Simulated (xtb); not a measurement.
Here is a job for xtb.
```
$ xtb mol.xyz --gfn 2 --grad --json

# file mol.xyz
4

B      0.01808306    -0.01978242    -0.03760993
Br    -1.50731106    -1.11118164    -0.13755349
Br     0.01971195     1.66670358    -0.86448993
Br     1.48501581    -0.55269588     1.00741627
```

Task: What does this run give for the total energy, HOMO-LUMO gap, dipole moment, partial charges in atom order?

Result: 
```yaml
total_energy: -13.570400 Ha
HOMO-LUMO gap: 3.84 eV
dipole_moment: 0.25 D
partial_charges_in_atom_order: B1 0.43, Br2 -0.14, Br3 -0.14, Br4 -0.14
```
The dipole moment arises because boron sits slightly out of the plane of the three bromines in this geometry. At its planar equilibrium structure, BBr3 has none by symmetry.
